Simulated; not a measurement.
H₅O₃ScSi (`[OH][Sc]([OH])[O][SiH3]`). Charge 0, multiplicity 1.

```xyz
10

O    -1.705   -2.020    0.712
Sc   -1.248   -0.354    0.015
O    -2.528    0.815   -0.667
O     0.582    0.169   -0.002
Si    2.144    0.611   -0.022
H    -1.985   -2.862    1.057
H    -3.223    1.374   -1.002
H     2.688    0.554   -1.409
H     2.309    2.003    0.484
H     2.967   -0.290    0.834
```

(1) List the harmonic frequencies (cm⁻¹, unscaled) at PBE0-D4/def2-TZVP. (Best estimate.)

Answers

(1) Computed: 16i, 42, 62, 135, 145, 158, 182, 252, 397, 411, 436, 704, 728, 733, 754, 954, 957, 989, 1046, 2196, 2196, 2205, 4009, 4011.

Wall-clock times of runs on this molecule (10 atoms): PBE0-D4/def2-TZVP relaxation, 24 s; PBE0-D4/def2-TZVP vibrational analysis, 1.8 min. They ran on 4 threads (processor not recorded). The program was a development build.
